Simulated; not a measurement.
`B[CH2][SnH2][Cl]` + H₂O → `[OH][SnH2][Cl]` + `BC`  (formal hydrolysis of the Sn–C bond)

Isolated molecules relaxed with PBE0-D4/def2-TZVP; ΔE leaves out vibrations. CCSD(T)/CBS is the MP2 limit (def2-TZVPP, def2-QZVPP) plus CCSD(T) − MP2 in def2-TZVPP, frozen cores. This one scheme is used for every species. DFT in def2-TZVPP. Elements past krypton have def2 core potentials. For Sn outer-core shells are correlated without core-valence functions, which leaves a few kJ/mol of doubt a bond. One conformer a species, not always the lowest.

| level | ΔE (kcal/mol) |
| --- | --- |
| PBE-D4 | -1.3 |
| PBE0 | -1.9 |

Problem. What does CCSD(T)/CBS give? (Estimate.)

Solution. The calculation gave: -0.5 kcal/mol. The listed levels differ from it by -0.8, -1.4 kcal/mol.

Largest T1 diagnostic among the species: 0.013.

The D4 term adds +2.0 kcal/mol with B3LYP and +1.1 kcal/mol with PBE0; it sums over pairs of atoms, weighted by their polarisabilities, and B3LYP, whose exchange is more repulsive, gets the larger term. In def2-TZVPP, CCSD(T) changes the Hartree–Fock value by +6.8 kcal/mol (the triples alone add +0.8 kcal/mol) and MP2 changes it by +7.8 kcal/mol.

B3LYP here is the variant with VWN-RPA as its local correlation; programs differ in this.

CCSD(T)/CBS has its own doubt, a few kJ/mol and more with outer-core shells, so smaller differences from it don't rank the levels.

Wall times of runs on species here (3 to 10 atoms): PBE0-D4/def2-TZVPP single point (4 runs), 0.2 to 3.1 s each on 2 to 4 threads; PBE0-D4/def2-TZVP vibrational analysis (3 runs), 0.8 to 67 s each on 2 threads. The processor was Arm Neoverse V1 (where recorded). Some hosts were shared with other jobs. The program was a development build.
